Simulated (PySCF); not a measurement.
norbornadiene (C7H8), singlet, geometry from GFN2-xTB.

PySCF was given this input:
```python
from pyscf import gto, scf, dft

mol = gto.M(
    atom='''
C     1.26683248   -0.42587208    0.62680556
C     0.89168852    0.82650885    0.83719261
C    -0.27704302    1.10829002   -0.09587700
C    -1.40792330    0.21291814    0.38927447
C    -1.03277934   -1.03946279    0.17888741
C     0.35271100   -0.99408137   -0.44905367
C     0.18130047    0.27364395   -1.30565395
H     2.03257531   -0.99489330    1.11860469
H     1.27385789    1.53800964    1.54410621
H    -0.52455777    2.15356942   -0.25703564
H    -2.30550390    0.58295143    0.84691851
H    -1.54678647   -1.94995151    0.42141699
H     0.69056719   -1.90300486   -0.93849820
H    -0.58178580    0.17473263   -2.07752916
H     1.11291274    0.62691820   -1.74743596
''',
    basis='sto-3g',
    verbose=4,
)

mf = dft.RKS(mol)
mf.xc = 'camb3lyp'
mf.kernel()
```

### Question
What total energy does CAMB3LYP/STO-3G (PySCF) give?

### Answer
-268.0205 Eh

### Question
Estimate the number of basis functions that CAMB3LYP/STO-3G returns for this input.

### Answer
43

### Question
Give the HOMO energy at the level CAMB3LYP/STO-3G.

### Answer
-6.06 eV

### Question
Estimate the nuclear repulsion energy that CAMB3LYP/STO-3G returns for this input.

### Answer
290.9133 Eh

### Question
Give the dipole moment at the level CAMB3LYP/STO-3G.

### Answer
0.14 D
